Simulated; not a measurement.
Cost against result

Saddle point of CH$_{5}$BBrN, closed shell (CH₅BBrN ([CH3][NH][BH][Br]) → CH₄BN ([BH][N][CH3]) + HBr; bonds formed: Br2–H5; bonds broken: B1–Br2, N3–H5), PBE0-D4/def2-TZVP structure:

```
9
angstrom
B -1.0576 -0.6823 0.6859
Br -0.0358 -2.7452 -0.9353
N -0.1361 -0.0043 0.1176
C 0.5986 1.1993 -0.1018
H 0.1639 -1.0970 -0.5299
H -1.9281 -1.2162 1.2603
H 0.2166 2.0099 0.5200
H 1.6529 1.0409 0.1336
H 0.5258 1.4948 -1.1504
```

Barriers are electronic and count from the start structure reached by relaxing down the imaginary mode.

Computed with an electronic-structure code (basis: as named in each row); correlated methods freeze the cores. Filled d shells of the heavier atoms are correlated. The def2 sets are not built for correlating such inner shells, so the correlated values are less sure here. B3LYP uses VWN-RPA correlation. Extrapolation: Hartree–Fock as exp(−7.88 √X), correlation as X^−2.97.

Times are rough, for one single point on 4 threads of a shared host (Arm Neoverse V1).

The estimate by CCSD(T) at an estimated basis limit (MP2 extrapolated from triple and quadruple zeta, plus CCSD(T) − MP2 in triple zeta) is 2.821 eV.

```json
{"method": "HF", "basis": "STO-3G", "time (s)": "under 1", "barrier (eV)": "4.883", "method less estimate": "2.062"}
{"method": "PBE-D4", "basis": "STO-3G", "time (s)": "under 1", "barrier (eV)": "3.829", "method less estimate": "1.007"}
{"method": "SPW92", "basis": "def2-SVP", "time (s)": "under 1", "barrier (eV)": "2.593", "method less estimate": "-0.228"}
{"method": "PBE-D4", "basis": "def2-SVP", "time (s)": "under 1", "barrier (eV)": "2.586", "method less estimate": "-0.235"}
{"method": "B3LYP-D4", "basis": "6-31G", "time (s)": "under 1", "barrier (eV)": "2.706", "method less estimate": "-0.115"}
{"method": "PBE0-D4", "basis": "def2-SVP", "time (s)": "1", "barrier (eV)": "2.807", "method less estimate": "-0.015"}
{"method": "SPW92", "basis": "def2-TZVPP", "time (s)": "1", "barrier (eV)": "2.546", "method less estimate": "-0.276"}
{"method": "PBE-D4", "basis": "def2-TZVPP", "time (s)": "2", "barrier (eV)": "2.543", "method less estimate": "-0.279"}
{"method": "BLYP-D4", "basis": "def2-TZVPP", "time (s)": "2", "barrier (eV)": "2.440", "method less estimate": "-0.382"}
{"method": "B3LYP-D4", "basis": "def2-TZVPP", "time (s)": "2", "barrier (eV)": "2.632", "method less estimate": "-0.189"}
{"method": "BHLYP-D4", "basis": "def2-TZVPP", "time (s)": "2", "barrier (eV)": "2.864", "method less estimate": "0.042"}
{"method": "PBE0-D4", "basis": "def2-TZVPP", "time (s)": "2", "barrier (eV)": "2.755", "method less estimate": "-0.066"}
{"method": "CAM-B3LYP-D4", "basis": "def2-TZVPP", "time (s)": "3", "barrier (eV)": "2.759", "method less estimate": "-0.063"}
{"method": "r2SCAN-D4", "basis": "def2-TZVPP", "time (s)": "4", "barrier (eV)": "2.661", "method less estimate": "-0.160"}
{"method": "wB97M-V", "basis": "def2-SVP", "time (s)": "4", "barrier (eV)": "2.834", "method less estimate": "0.012"}
{"method": "r2SCAN0-D4", "basis": "def2-TZVPP", "time (s)": "4", "barrier (eV)": "2.807", "method less estimate": "-0.014"}
{"method": "RPA on PBE", "basis": "def2-TZVPP", "time (s)": "4", "barrier (eV)": "2.881", "method less estimate": "0.060"}
{"method": "B2PLYP", "basis": "def2-TZVPP", "time (s)": "4", "barrier (eV)": "2.725", "method less estimate": "-0.096"}
{"method": "PBE-QIDH", "basis": "def2-TZVPP", "time (s)": "5", "barrier (eV)": "2.893", "method less estimate": "0.071"}
{"method": "CCSD(T)", "basis": "def2-SVP", "time (s)": "6", "barrier (eV)": "2.956", "method less estimate": "0.135"}
{"method": "wB97X-V", "basis": "def2-TZVPP", "time (s)": "6", "barrier (eV)": "2.874", "method less estimate": "0.053"}
{"method": "wB97M-V", "basis": "def2-TZVPP", "time (s)": "8", "barrier (eV)": "2.794", "method less estimate": "-0.027"}
{"method": "B97M-V", "basis": "def2-TZVPP", "time (s)": "9", "barrier (eV)": "2.805", "method less estimate": "-0.016"}
{"method": "MP2", "basis": "def2-QZVPP", "time (s)": "18", "barrier (eV)": "2.789", "method less estimate": "-0.032"}
{"method": "CCSD(T)", "basis": "def2-TZVPP", "time (s)": "110", "barrier (eV)": "2.870", "method less estimate": "0.049"}
```

All methods are single points on the PBE0-D4 structures.

No T1 diagnostic of these runs exceeds 0.013.

Labels in which every atom is bracketed show which atoms are joined, not bond orders.
